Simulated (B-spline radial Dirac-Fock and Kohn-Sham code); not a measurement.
**Cm²⁺: non-radiative channels of the 4p1/2 vacancy**

System: Cm²⁺ in the configuration [Rn] 5f8.

The computed values come from a radial atomic solver: independent-particle radiative and Coulomb Auger rates from relativistic LDA hole-state orbitals, with Dirac-Fock energies. Kinetic energies are configuration averages from the vacuum level; the two-hole energies are estimated from single-hole states.

| transition | kinetic energy (eV) | width (meV) | share (%) |
| --- | --- | --- | --- |
| N2-N4N6 | 44.34 | 782 | 6.2 |
| N2-N4N7 | 54.77 | 2290 | 18.2 |
| N2-N5N6 | 94.91 | 823 | 6.6 |
| N2-N4O1 | 153.1 | 734 | 5.8 |
| N2-N4O2 | 228.9 | 604 | 4.8 |
| N2-N5O2 | 282.1 | 496 | 3.9 |
| N2-N4O3 | 302.7 | 692 | 5.5 |
| N2-N4O5 | 427.6 | 525 | 4.2 |
| N2-N6O2 | 664.7 | 416 | 3.3 |
| N2-N7O2 | 678.4 | 633 | 5.0 |

Coster-Kronig rates are the weakest part of this model and often come out 1.5 to 2.5 times too large. Super-Coster-Kronig decay this fast strains the one-particle picture, and such widths tend to come out too large. The listed channels hold 64 % of the non-radiative rate. Summed by principal shells, of 12.6 eV in all: NNO 55.0 %, NNN 34.9 %, NNP 5.6 %, NOO 3.8 %, NOP 0.6 %.
